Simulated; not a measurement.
Gas-phase electronic energies from the program, PBE0-D4/def2-TZVP geometries. CCSD(T)/CBS adds triple-zeta CCSD(T) − MP2 to the extrapolated MP2 energy (def2 sets, frozen cores). This one scheme is used for every species. DFT in def2-TZVPP. HSE06 is defined as in plane-wave codes. Each species was taken in one conformer, which may not be the lowest.

Reaction (ligand exchange at a B–Cl bond): `CB(Cl)O[SiH3]` + NH₃ → `CB(N)O[SiH3]` + HCl

```json
{"level": "PBE-D4", "ΔE (kJ/mol)": "-11.1", "difference from CCSD(T)/CBS": "1.6"}
{"level": "r2SCAN0-D4", "ΔE (kJ/mol)": "-13.6", "difference from CCSD(T)/CBS": "-0.9"}
{"level": "HSE06-D4", "ΔE (kJ/mol)": "-13.1", "difference from CCSD(T)/CBS": "-0.4"}
{"level": "ωB97X-V", "ΔE (kJ/mol)": "-13.5", "difference from CCSD(T)/CBS": "-0.8"}
{"level": "ωB97M-V", "ΔE (kJ/mol)": "-13.9", "difference from CCSD(T)/CBS": "-1.2"}
{"level": "MP2/def2-SVP", "ΔE (kJ/mol)": "-14.1", "difference from CCSD(T)/CBS": "-1.4"}
{"level": "CCSD/def2-TZVPP", "ΔE (kJ/mol)": "-16.9", "difference from CCSD(T)/CBS": "-4.2"}
{"level": "HF/CBS(def2)", "ΔE (kJ/mol)": "-17.1", "difference from CCSD(T)/CBS": "-4.4"}
{"level": "MP2/CBS(def2)", "ΔE (kJ/mol)": "-9.0", "difference from CCSD(T)/CBS": "3.7"}
{"level": "CCSD/CBS(def2)", "ΔE (kJ/mol)": "-14.6", "difference from CCSD(T)/CBS": "-1.9"}
{"level": "CCSD(T)/CBS", "ΔE (kJ/mol)": "-12.7", "difference from CCSD(T)/CBS": "0"}
```

Largest T1 diagnostic among the species: 0.012.

At CCSD(T), def2-SVP lies −3.6 kJ/mol from the extrapolated value and def2-TZVPP −2.3 kJ/mol. Leaving LDA and LC-ωPBE aside and taking each functional with its dispersion term where it has one, the values, not all of them listed here, spread over 10.0 kJ/mol, from CAM-B3LYP-D4 to revPBE-D4. LDA lies −10.3 kJ/mol from PBE without D4. From BLYP to BHLYP (50 % exact exchange), in def2-TZVPP and without D4, ΔE moves by −4.5 kJ/mol.

CCSD(T)/CBS has its own doubt, a few kJ/mol and more with outer-core shells, so smaller differences from it don't rank the levels.

Wall-clock times of runs on species here (2 to 13 atoms): LC-wPBE/def2-TZVPP single point, 0.75 s on 2 threads; PBE-D4/def2-TZVPP single point (4 runs), 0.25 to 2.9 s each on 2 to 4 threads; r2SCAN0-D4/def2-TZVPP single point (4 runs), 0.55 to 6 s each on 2 to 4 threads; HSE06-D4/def2-TZVPP single point (2 runs), 3.5 to 3.8 s each on 4 threads; wB97M-V/def2-TZVPP single point (4 runs), 0.8 to 14 s each on 2 to 4 threads; CCSD(T)/def2-TZVPP single point (4 runs), 0.25 s to 3.3 min each on 2 to 4 threads. The processor was AMD EPYC 7R13 (where recorded). Some hosts were shared, and the program was a development build.
